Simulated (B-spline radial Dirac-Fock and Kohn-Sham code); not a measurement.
# Magnetic form factor of the 6d shell of Mt⁸⁺

System: Mt⁸⁺, configuration 1s2 2s2 2p6 3s2 3p6 3d10 4s2 4p6 4d10 4f14 5s2 5p6 5d10 5f14 6s2 6p6 6d1 (predicted ground configuration).

Input of the calculation (task.json; shells as n, l, electrons):

```json
{"items": [{
  "Z": 109,
  "q": 8,
  "cfg": [[1, 0, 2], [2, 0, 2], [2, 1, 6], [3, 0, 2], [3, 1, 6], [3, 2, 10], [4, 0, 2], [4, 1, 6], [4, 2, 10], [4, 3, 14], [5, 0, 2], [5, 1, 6], [5, 2, 10], [5, 3, 14], [6, 0, 2], [6, 1, 6], [6, 2, 1]],
  "A": 277,
  "rrms": 6.0196,
  "do": ["scatter"],
  "s": [0.0, 0.05, 0.1, 0.15, 0.2, 0.25, 0.3, 0.35, 0.4, 0.45, 0.5, 0.6, 0.7, 0.8, 0.9, 1.0, 1.1, 1.2, 1.4, 1.6, 1.8, 2.0, 2.5, 3.0, 3.5, 4.0, 5.0, 6.0],
  "pz": [0, 0.1, 0.2, 0.3, 0.4, 0.5, 0.6, 0.8, 1.0, 1.2, 1.4, 1.6, 1.8, 2.0, 2.5, 3.0, 4.0, 5.0, 7.0, 10.0, 15.0, 20.0, 30.0, 40.0, 60.0, 100.0],
  "hv_scatter": [1000, 5000, 10000, 17479.3, 20000, 30000, 500000, 1000000]
}]}
```

Launch: `python xray_run.py task.json out`

Model: relativistic Hartree-Fock (Dirac-Fock) wave functions, averaged over the configuration. Program: a B-spline atomic structure program. ⟨j_K⟩ is the integral of the 6d radial density with the spherical Bessel function j_K(4πsr), s = sin θ/λ.

```tsv
s (Å⁻¹)	⟨j0⟩	⟨j2⟩	⟨j4⟩
0	1.0000	0.0000	0.0000
0.05	0.9531	0.0186	0.0001
0.1	0.8235	0.0681	0.0018
0.15	0.6401	0.1326	0.0081
0.2	0.4399	0.1927	0.0215
0.25	0.2567	0.2326	0.0425
0.3	0.1128	0.2447	0.0683
0.35	0.0169	0.2299	0.0944
0.4	-0.0341	0.1951	0.1160
0.45	-0.0501	0.1499	0.1294
0.5	-0.0436	0.1033	0.1331
0.6	-0.0051	0.0294	0.1150
0.7	0.0265	-0.0062	0.0781
0.8	0.0366	-0.0120	0.0413
0.9	0.0311	-0.0035	0.0147
1	0.0194	0.0076	0.0005
1.1	0.0080	0.0155	-0.0041
1.2	0.0002	0.0188	-0.0027
1.4	-0.0043	0.0151	0.0056
1.6	-0.0005	0.0068	0.0110
```

Radial moments of the shell: ⟨r²⟩ = 2.597, ⟨r⁴⟩ = 9.611, ⟨r⁶⟩ = 47.76 in powers of bohr.
